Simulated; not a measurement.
Species: Ne+. Configuration: [He] 2p5 3s2 (not the ground configuration). All-electron calculation, non-relativistic Kohn-Sham, AM05, spin-polarised, spherical densities, point nucleus; open shells are filled with parallel spins first. Program: a radial shooting solver on a logarithmic mesh with Libxc functionals.

X-ray form factor f0, the Fourier transform of the density (f0(0) = 9):

sin(theta)/lambda (1/angstrom)  f0 (electrons)
0.05                                     8.634
0.1                                      7.767
0.15                                     6.831
0.2                                      6.071
0.25                                     5.498
0.3                                      5.033
0.4                                      4.211
0.5                                      3.473
0.6                                      2.868
0.8                                      2.082
1                                        1.672
1.25                                     1.387
1.5                                      1.192
2                                        0.882

Time and hardware: the calculation behind this took 0.1 s (wall time) on one thread (processor not recorded).
